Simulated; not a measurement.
Reaction (redistribution): `BOCCC` + `C/C=C(\O)[SiH3]` → `B/C(O)=C/C` + `CCCO[SiH3]`

Isolated molecules relaxed with PBE0-D4/def2-TZVP; ΔE leaves out vibrations. CCSD(T)/CBS is the MP2 limit (def2-TZVPP, def2-QZVPP) plus CCSD(T) − MP2 in def2-TZVPP, frozen cores. Double bonds are as drawn, so ΔE can hold a change between cis and trans. DFT in def2-TZVPP. B3LYP here is the variant with VWN-RPA as its local correlation; programs differ in this. Each species was taken in one conformer, which may not be the lowest.

| level | ΔE (eV) |
| --- | --- |
| r2SCAN-D4 | 0.16 |
| PBE0-D4 | 0.21 |
| B3LYP-D4 | 0.17 |
| r2SCAN | 0.16 |
| PBE0 | 0.20 |
| MP2/def2-TZVPP | 0.17 |
| SCS-MP2/def2-TZVPP | 0.16 |
| SCS-MP2/def2-QZVPP | 0.15 |

Problem. What does CCSD(T)/CBS give? (Best estimate.)

Solution. The program gave: +0.19 eV. The listed levels differ from it by -0.03, 0.02, -0.02, -0.03, 0.01, -0.02, -0.03, -0.04 eV.

Largest T1 diagnostic among the species: 0.012.

In def2-TZVPP, CCSD(T) changes the Hartree–Fock value by +0.15 eV (the triples alone add +0.02 eV) and MP2 changes it by +0.12 eV. From PBE to PBE0 (25 % exact exchange), in def2-TZVPP and without D4, ΔE moves by −0.03 eV.

CCSD(T)/CBS has its own doubt, a few kJ/mol and more with outer-core shells, so smaller differences from it don't rank the levels.

Wall times of runs on species here (12 to 15 atoms): PBE0-D4/def2-TZVPP single point (4 runs), 2.4 to 3.2 s each; r2SCAN-D4/def2-TZVPP single point (4 runs), 4.1 to 5 s each; MP2/def2-QZVPP single point (4 runs), 22 to 30 s each; CCSD(T)/def2-TZVPP single point (4 runs), 2.7 to 12 min each. They ran on 4 threads of Arm Neoverse V1 or Arm Neoverse V2. The hosts were shared, and the program was a development build.
